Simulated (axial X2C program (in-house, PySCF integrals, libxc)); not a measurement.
Photoelectron levels of LvF⁻ by EOM-IP-CCSD

Calculated with an axial X2C code built on PySCF integrals: two-component X2C with atomic mean-field Coulomb and Gaunt terms, Gaussian nuclei, basis Lv dyall-acv3z, F dyall-av3z with contracted cores.

R = 2.198 Å (0.920 times 2.389 Å, the PBE0 minimum at charge -1 for the lowest determinant).

Vertical detachment energies of LvF⁻ to the states of LvF:

```csv
Ω of LvF,vertical detachment energy (eV),above lowest (cm⁻¹),ionised spinor,one-hole weight
3/2,0.954,0,89% Lv pπ,0.94
1/2,5.908,39951,"48% F pσ, 24% Lv pπ, 19% F pπ",0.90
3/2,6.815,47272,96% F pπ,0.70
1/2,6.874,47748,"73% F pπ, 20% F pσ",0.90
```

This point took 14 s on 1 thread of Intel(R) Xeon(R) Processor @ 2.30GHz, on a shared host.

Reference electrons by ω block (each with its −ω partner): 1/2: 34, 3/2: 19, 5/2: 8, 7/2: 2. 14 electrons of LvF⁻ correlated (inner shells frozen), 94 natural virtual spinors (a truncated set); levels can be off by some tenths of an eV. Roots sought by Ω: (1/2: 4, 3/2: 3, 5/2: 1); rows need 60 % one-particle weight and stop where some Ω has no more roots. Missing are any skipped roots, higher Ω and states of a further excitation; these come out far too high here and may in truth be low or lowest. T1 of the reference 0.015 (Lee–Taylor). Number of frozen shells: Lv 6 s, 5 p, 4 d, 2 f; F 1 s.
